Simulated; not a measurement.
`CN[SiH2]N` + `CCCCS` → `CCCCCS` + `N[SiH2]N`  (formal exchange of groups at a C–N bond)

Computed with an electronic-structure code on PBE0-D4/def2-TZVP structures; ΔE is electronic, products minus reactants. CCSD(T)/CBS adds triple-zeta CCSD(T) − MP2 to the extrapolated MP2 energy (def2 sets, frozen cores). This one scheme is used for every species. DFT in def2-TZVPP. One conformer a species, not always the lowest.

| level | ΔE (kcal/mol) |
| --- | --- |
| CAM-B3LYP-D4 | -8.6 |
| CCSD/def2-SVP | -7.8 |
| HF/def2-TZVPP | -7.1 |
| HF/CBS(def2) | -7.0 |

Task: What does CCSD(T)/CBS give? (Best estimate.)

Result: Computed: -9.8 kcal/mol. The listed levels differ from it by 1.2, 2.0, 2.7, 2.8 kcal/mol.

Largest T1 diagnostic among the species: 0.010.

The D4 term adds −1.1 kcal/mol with B3LYP and −0.7 kcal/mol with PBE0; it sums over pairs of atoms, weighted by their polarisabilities, and B3LYP, whose exchange is more repulsive, gets the larger term. Leaving LDA and LC-ωPBE aside and taking each functional with its dispersion term where it has one, the values, not all of them listed here, spread over 1.2 kcal/mol, from B97M-V to BLYP-D4. LDA lies −1.4 kcal/mol from PBE without D4.

B3LYP here is the variant with VWN-RPA as its local correlation; programs differ in this.

CCSD(T)/CBS has its own doubt, a few kJ/mol and more with outer-core shells, so smaller differences from it don't rank the levels.

Wall times of runs on species here (9 to 18 atoms): BLYP-D4/def2-TZVPP single point (4 runs), 1.4 to 3.1 s each on 2 to 4 threads, plus one NVIDIA H100 GPU for one of the runs; PBE0-D4/def2-TZVP vibrational analysis (3 runs), 53 s to 4.7 min each on 2 to 4 threads. They ran on various AMD EPYC and Arm Neoverse processors. The hosts and some GPUs were shared with other jobs. The program was a development build.
